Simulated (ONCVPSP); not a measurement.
## What one change does to a pseudopotential (U, ONCV)

ONCVPSP 4.0.1 input, shortened (lines: element, Z, core and valence counts, functional; n l f; lmax; l rc ep ncon nbas qcut; lloc lpopt rc5 dvloc0; l nproj debl; icmod fcfact rcfact), PBE, fully relativistic:

```
  U 92.00   13    5        4      upf
    1    0    2.00
    2    0    2.00
    2    1    6.00
    3    0    2.00
    3    1    6.00
    3    2   10.00
    4    0    2.00
    4    1    6.00
    4    2   10.00
    4    3   14.00
    5    0    2.00
    5    1    6.00
    5    2   10.00
    5    3    3.00
    6    0    2.00
    6    1    6.00
    6    2    1.00
    7    0    2.00
    3
    0    2.70    0.00    5    8    5.10
    1    1.85    0.00    4    8    5.30
    2    4.00    0.00    4    9    4.30
    3    1.15    0.00    4    7    8.70
    4    4    0.85    0.00
    0    2    3.80
    1    1    1.50
    2    2    0.80
    3    2    1.20
    1    0.25    0.00
```

Open shells are filled in proportion to 2j + 1.

Change: f: qcut 7.1.

Cutoffs: the cutoffs (Ha) at which the residual kinetic energy of the hardest occupied pseudo-wave falls to 1 and 0.1 mHa per electron; they do not see the model core or the augmentation charge, which bear on the density cutoff. Errors are all-electron minus pseudo energies relative to the spin-unpolarised reference configuration.

Question: What does the change do?

Answer: The potential gets harder (135 Ha and 158 Ha → 148 Ha and 170 Ha); the bound ghosts move from d, f, p, s to d, p, s; the errors of the 3 common tests hardly move; the range in which the f5/2 phases agree widens (upper end 2.7 → at the end of the scan).

```csv
quantity,base,changed
"cutoff, loose",135 Ha,148 Ha
"cutoff, tight",158 Ha,170 Ha
loose cutoff by channel,"s 9.3 Ha, p 14 Ha, d 4.8 Ha, f 135 Ha","s 9.3 Ha, p 14 Ha, d 4.8 Ha, f 148 Ha"
bound ghosts,"s, p3/2, d5/2, f7/2, p1/2, d3/2","s, p3/2, d5/2, p1/2, d3/2"
GHOST(+) flags under 300 eV,f5/2 at 78.7 eV,"f7/2 at 133.0 eV, f5/2 at 180.9 eV"
tests with a reliable result,3 of 4,3 of 4
"error for 5f3 6s2 6p6 6d1 7s1, meV [ΔE 6.72 eV]",-0.5,-0.5
"error for 5f3 6s2 6p6 6d1 7s0, meV [ΔE 18.76 eV]",-3.3,-3.3
"error for 5f3 6s2 6p6 6d0 7s2, meV [ΔE 5.40 eV]",-6.3,-6.3
s: phases at 2.74 bohr within 0.05 rad from the reference energy up to (Ha; the scan ends near 5),2.8,2.8
p3/2: phases at 1.88 bohr within 0.05 rad from the reference energy up to (Ha; the scan ends near 5),1.8,1.8
p1/2: phases at 1.88 bohr within 0.05 rad from the reference energy up to (Ha; the scan ends near 5),1.7,1.7
d5/2: phases at 4.07 bohr within 0.05 rad from the reference energy up to (Ha; the scan ends near 5),2.3,2.3
d3/2: phases at 4.07 bohr within 0.05 rad from the reference energy up to (Ha; the scan ends near 5),4.6,4.6
f7/2: phases at 1.16 bohr within 0.05 rad from the reference energy up to (Ha; the scan ends near 5),to the end of the scan,4.5
f5/2: phases at 1.16 bohr within 0.05 rad from the reference energy up to (Ha; the scan ends near 5),2.7,to the end of the scan
"rms error of d²Exc/dni dnj with the model core, mHa",2.58,2.59
```

 A true bound ghost makes a file unfit for plane-wave use even where its test errors are small: the radial tests pick states by their node count and pass the ghost by.

The phases are scanned on a grid, which can step over a narrow ghost, so a range of agreement may be shorter than given.

Timing: of two timed runs behind this, the shorter took 11 s of wall time and the longer 12 s, on one thread (processor not recorded).
